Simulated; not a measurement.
Po46+, 38 electrons, occupied as [Kr] 4d2 (the NIST ground configuration).

Method: non-relativistic Kohn-Sham, TPSS, spin-polarised, spherical densities, point nucleus; open shells are filled with parallel spins first (spin-orbit coupling, left out, can overturn this in heavy ions); meta-GGA in the generalised Kohn-Sham scheme; relativity is left out, which matters for an element this heavy; computed with a radial shooting solver on a logarithmic mesh with Libxc functionals.

Energy parts (hartree):
total: -19231.4251
kinetic: 19229.2643
electron-nucleus: -42214.7708
Hartree: 4039.3457
exchange-correlation: -285.2643

Orbitals (lengths in bohr, moments of r in powers of bohr; r(max) is where P^2 peaks; r(90%) holds 90 % of the orbital's charge):
orbital  occ.  eigenvalue (hartree)  r(90%)       <r^4>   r(max)
1s up       1             -3137.854  0.0320   4.731e-07  0.01196
1s down     1             -3137.855  0.0320   4.731e-07  0.01196
2s up       1             -600.8215   0.116  0.00007493  0.06483
2s down     1             -600.7126   0.116  0.00007493  0.06482
2p up       3             -582.1301   0.103  0.00004676  0.05026
2p down     3             -582.0489   0.103  0.00004675  0.05025
3s up       1             -204.6975   0.271    0.002320   0.1750
3s down     1             -204.6570   0.271    0.002314   0.1750
3p up       3             -196.0354   0.263    0.002020   0.1643
3p down     3             -195.9874   0.263    0.002016   0.1643
3d up       5             -180.2092   0.237    0.001297   0.1286
3d down     5             -180.1195   0.237    0.001295   0.1286
4s up       1             -97.40644   0.517     0.03160   0.3636
4s down     1             -97.13492   0.518     0.03171   0.3637
4p up       3             -93.49717   0.516     0.03105   0.3585
4p down     3             -93.22194   0.517     0.03117   0.3585
4d up       2             -86.59730   0.508     0.02842   0.3409
4d down     0             -86.31612   0.509     0.02854   0.3410

The highest occupied level is 4d up at -2356.4 eV. Spin moment in Bohr magnetons: 2. The electron density at the nucleus is 4.271e+05 e/bohr^3. For comparison, the ionisation energy in NIST's Atomic Spectra Database is 2414 eV (theoretical). In exact Kohn-Sham theory the highest level is minus the ionisation energy; the functional's error, spin-orbit coupling or QED terms that a run lacks, the filling of open shells and the uncertainty of a tabulated value can all part the two.

Time and hardware: the run behind this took 0.11 s on one thread (processor not recorded).
